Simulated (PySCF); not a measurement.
C5H9Br.
SMILES with atom numbers: `[CH2:1]=[C:2]([CH2:3][CH3:4])[CH2:5][Br:6]` (hydrogens: H7, H8 on C1; H9, H10 on C3; H11, H12, H13 on C4; H14, H15 on C5)

The closed-shell SCF was solved with PySCF and density fitting under several settings on one GFN2-xTB geometry (grid level 2 and gas phase unless stated).

| settings | basis functions | SCF cycles | E (Eh) | HOMO (eV) | LUMO (eV) | dipole (D) |
| --- | --- | --- | --- | --- | --- | --- |
| PBE0/pcSseg-1 | 171 | 11 | -2769.2475 | -7.50 | -0.71 | 2.02 |
| wB97X-D/def2-SVPD | 213 | 12 | -2769.6411 | -9.35 | 0.88 | 2.06 |
| PBE0/pcseg-1, energy threshold 1e-08 Eh, level shift 0.1 Eh | 142 | 9 | -2769.2080 | -7.51 | -0.71 | 2.03 |
| PBE0/def2-SVP, fitting basis def2-universal-jkfit, level shift 0.3 Eh | 147 | 13 | -2769.0953 | -7.42 | -0.56 | 1.91 |
| PBE0/ANO-RCC-VDZP | 142 | 11 | -2747.7552 | -7.46 | -0.71 | 2.17 |

**Question.** Estimate the rows for these settings: (1) WP04/6-31G; (2) BLYP/6-31G; (3) PBE/def2-SVPD, grid level 1, fitting basis def2-qzvpp-jkfit.

**Answer.** 
```csv
settings,basis functions,SCF cycles,E (Eh),HOMO (eV),LUMO (eV),dipole (D)
WP04/6-31G,90,12,-2787.5441,-8.39,-2.63,2.23
BLYP/6-31G,90,13,-2769.5666,-5.96,-1.29,2.21
"PBE/def2-SVPD, grid level 1, fitting basis def2-qzvpp-jkfit",213,11,-2768.9860,-6.42,-1.83,1.98
```

**Question.** Over all rows, what range does the HOMO–LUMO gap span?

**Answer.** From 4.59 eV (PBE/def2-SVPD, grid level 1, fitting basis def2-qzvpp-jkfit) to 10.23 eV (wB97X-D/def2-SVPD). The functional of the narrowest has no exact exchange, that of the widest range-separated exact exchange.

**Question.** Compare two rows with the functional PBE0: PBE0/def2-SVP, fitting basis def2-universal-jkfit, level shift 0.3 Eh and PBE0/ANO-RCC-VDZP. Which energy is lower, and by how much?

**Answer.** PBE0/def2-SVP, fitting basis def2-universal-jkfit, level shift 0.3 Eh (147 functions) lies 21.3401 Eh or 13391 kcal/mol below PBE0/ANO-RCC-VDZP (142 functions).

wB97X-D ran without the empirical dispersion term, which would shift the total energy alone. Cycle counts include a coarse-grid stage where the run had one. WP04 was designed for NMR shieldings or shifts; total energies of different functionals aren't comparable. ANO-RCC sets were contracted for a scalar-relativistic Hamiltonian, but ran non-relativistically here.

Shape of the structure used: `[CH2:1]=[C:2]([CH2:3][CH3:4])[CH2:5][Br:6]`: C1–C2–C3–C4 -102°, C1–C2–C5–Br6 -108°.

One conformer stands for the species.

Timing: 8 timed runs behind this (inputs of 15 atoms) took 10 to 79 s of wall time each (median 24 s), on one thread of Arm Neoverse V2 (where recorded). Among them: WP04/6-31G NMR shielding, 10 s; BLYP/6-31G indirect spin-spin coupling, 14 s; PBE0/pcSseg-1 NMR shielding, 22 s; PBE0/def2-SVP indirect spin-spin coupling, 29 s; PBE0/ANO-RCC-VDZP indirect spin-spin coupling, 32 s; TDDFT wB97X-D/def2-SVPD, 79 s. The times give a sense of scale, and aren't a controlled comparison. Some hosts were shared with other jobs, which can slow a run.
